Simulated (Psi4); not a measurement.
Input for Psi4:
```
memory 2 GB

molecule mol {
-1 1
C    -0.080061   -0.811180   -0.867361
S    -0.019105   -0.027651    0.834769
C    -0.018401    0.667966   -0.832718
H     0.966939   -1.195189   -1.042215
H     0.868718    1.273267   -1.084239
H    -0.939205    1.223615   -1.029387
}

set {
  basis aug-cc-pvdz
  reference rhf
  freeze_core true
}

energy('mp2')
print_variables()
```

Question: What does this run give for the number of basis functions, nuclear repulsion energy, total energy, MP2 correlation energy?

Answer: 
```
Quantity                         Result
-------------------------  ------------
number of basis functions           100
nuclear repulsion energy     92.0632 Eh
total energy               -475.3722 Eh
MP2 correlation energy       -0.4446 Eh
```

A gas-phase anion may not be bound at this level; its values then depend on the basis.
